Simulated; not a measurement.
Start from `C=C(Cl)[SeH]` and change one element to get `C=C(O)Cl`.

PBE0-D4/def2-TZVP geometries, multiplicity 1. Each molecule was computed in one conformer, which needn't be the lowest.

Scalar relativity is left out up to krypton.

| property | `C=C(Cl)[SeH]` |
| --- | --- |
| HOMO energy (PBE/def2-TZVPP) / eV | -5.73 |
| HOMO–LUMO gap (PBE0/def2-TZVPP) / eV | 6.14 |
| LUMO energy (PBE0/def2-TZVPP) / eV | -0.69 |
| LUMO energy (ωB97M-V/def2-TZVPP) / eV | 1.39 |
| HOMO–LUMO gap (B3LYP/def2-TZVPP) / eV | 5.69 |
| HOMO–LUMO gap (PBE/def2-TZVPP) / eV | 4.10 |

Problem. What does the change do to each property? (An estimate is asked.)

Solution. The program gave:
| property | `C=C(O)Cl` | shift |
| --- | --- | --- |
| HOMO energy (PBE/def2-TZVPP) / eV | -5.78 | -0.05 |
| HOMO–LUMO gap (PBE0/def2-TZVPP) / eV | 7.36 | 1.22 |
| LUMO energy (PBE0/def2-TZVPP) / eV | 0.36 | 1.05 |
| LUMO energy (ωB97M-V/def2-TZVPP) / eV | 2.17 | 0.78 |
| HOMO–LUMO gap (B3LYP/def2-TZVPP) / eV | 6.89 | 1.20 |
| HOMO–LUMO gap (PBE/def2-TZVPP) / eV | 5.15 | 1.05 |

With PBE0 the HOMO falls by 0.18 eV and the LUMO rises by 1.05 eV, so the gap widens by about 1.23 eV. PBE moves the HOMO by -0.05 eV and ωB97M-V by -0.27 eV.

B3LYP here is the variant with VWN-RPA as its local correlation; programs differ in this.

Spin–orbit coupling is left out; it splits and shifts lone-pair levels of the heavy atoms by tenths of an eV.

Positive LUMOs are unbound, so they and the gaps depend on the basis.

Wall-clock times of runs on species here (7 atoms): PBE0-D4/def2-TZVPP single point (2 runs), 1.4 to 4.2 s each; B97M-V/def2-TZVPP single point (2 runs), 3.3 to 13 s each; PBE0-D4/def2-TZVP relaxation (2 runs), 10 to 38 s each; PBE0-D4/def2-TZVP vibrational analysis (2 runs), 44 s to 2.5 min each. They ran on 2 threads of Arm Neoverse V1 or Intel Xeon Platinum 8559C. The hosts were shared, so the times are rough. The program was a development build.
